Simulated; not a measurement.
Isolated molecules relaxed with PBE0-D4/def2-TZVP; ΔE leaves out vibrations. CBS: MP2 limit from def2 TZ/QZ plus the TZ coupled-cluster correction, frozen cores. Functionals use def2-TZVPP. HSE06 is defined as in plane-wave codes. Elements past krypton have def2 core potentials. For Sb outer-core shells are correlated without core-valence functions, which leaves a few kJ/mol of doubt a bond. Scalar relativity is left out up to krypton. Each species was taken in one conformer, which may not be the lowest.

Consider the cleavage of the P–Zn bond: `[CH3][Zn][PH2]` + `[OH][SbH2]` → `P[O][SbH2]` + `[CH3][ZnH]`.

(1) Is it downhill or uphill in electronic energy at CCSD(T)/CBS, and by how much? (Best estimate.)

(2) What do these levels give: HSE06-D4, PBE, BLYP, BHLYP, CCSD/def2-SVP, HF/def2-TZVPP? (Estimate.)

Largest T1 diagnostic among the species: 0.015.

Results:

(1) The calculation gave: Uphill: ΔE = +0.72 eV.

(2) The calculation gave: HSE06-D4 0.76, PBE 0.79, BLYP 0.67, BHLYP 0.62, CCSD/def2-SVP 0.71, HF/def2-TZVPP 0.53 eV.

In def2-TZVPP, CCSD(T) changes the Hartree–Fock value by +0.14 eV (the triples alone add +0.02 eV) and MP2 by +0.15 eV. From BLYP to BHLYP (50 % exact exchange), in def2-TZVPP and without D4, ΔE moves by −0.05 eV.

Wall-clock times of runs on species here (5 to 8 atoms): PBE0-D4/def2-TZVPP single point (4 runs), 1 to 4.5 s each; PBE0-D4/def2-TZVP vibrational analysis (4 runs), 20 s to 2.2 min each. They ran on 2 to 4 threads of various AMD EPYC and Arm Neoverse processors. The hosts were shared with other jobs. The program was a development build.
